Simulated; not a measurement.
All-electron atom: the rutherfordium ion Rf4+ in [Hg] 5f14 6p5.5 6f0.5 (fractional occupations, a model configuration).

Calculated with a radial shooting solver on a logarithmic mesh with Libxc functionals: scalar-relativistic Kohn-Sham, HCTH/407, spin-polarised, spherical densities, point nucleus; open shells are filled with parallel spins first (spin-orbit coupling, left out, can overturn this in heavy ions).

Energy parts (eV):
| part | energy |
|---|---|
| total | -1048704.53 |
| kinetic | 1322883.45 |
| electron-nucleus | -2733105.89 |
| Hartree | 378144.96 |
| exchange-correlation | -16627.05 |

Orbitals (lengths in bohr, moments of r in powers of bohr; r(90%) holds 90 % of the orbital's charge):
\begin{tabular}{lrrr}
orbital & occ. & eigenvalue (eV) & r(90%) \\ \hline
1s up & 1 & -158316.0 & 0.0211 \\
1s down & 1 & -158315.9 & 0.0211 \\
2s up & 1 & -31164.21 & 0.0739 \\
2s down & 1 & -31164.19 & 0.0739 \\
2p up & 3 & -24471.92 & 0.0751 \\
2p down & 3 & -24471.89 & 0.0751 \\
3s up & 1 & -8200.692 & 0.180 \\
3s down & 1 & -8200.672 & 0.180 \\
3p up & 3 & -6395.090 & 0.194 \\
3p down & 3 & -6395.068 & 0.194 \\
3d up & 5 & -5142.939 & 0.183 \\
3d down & 5 & -5142.919 & 0.183 \\
4s up & 1 & -2268.126 & 0.373 \\
4s down & 1 & -2268.097 & 0.373 \\
4p up & 3 & -1682.453 & 0.414 \\
4p down & 3 & -1682.422 & 0.414 \\
4d up & 5 & -1204.990 & 0.437 \\
4d down & 5 & -1204.957 & 0.437 \\
4f up & 7 & -734.4125 & 0.435 \\
4f down & 7 & -734.3799 & 0.435 \\
5s up & 1 & -571.2815 & 0.737 \\
5s down & 1 & -571.2159 & 0.737 \\
5p up & 3 & -381.1889 & 0.850 \\
5p down & 3 & -381.1319 & 0.850 \\
5d up & 5 & -214.1842 & 0.995 \\
5d down & 5 & -214.1049 & 0.995 \\
6s up & 1 & -121.5940 & 1.59 \\
6s down & 1 & -121.1811 & 1.59 \\
6p up & 3 & -75.8322 & 2.00 \\
6p down & 2.5 & -75.3433 & 2.01 \\
5f up & 7 & -61.6203 & 1.43 \\
5f down & 7 & -61.4022 & 1.43 \\
6f up & 0.5 & -17.4160 & 5.52 \\
6f down & 0 & -13.7285 & 3.58 \\
\end{tabular}

The highest occupied level is 6f up at -17.416 eV. The density falls to 0.001 e/bohr^3 at r = 3.67 bohr. Spin moment in Bohr magnetons: 1. Summed over all electrons, <r^2> = 48.90 bohr^2, which gives a Langevin (diamagnetic) susceptibility term of -38.7 x 10^-6 cm^3/mol.

Time and hardware: the calculation behind this took 0.55 s on one thread of Arm Neoverse N1. The host was shared with other jobs, which can slow a run.
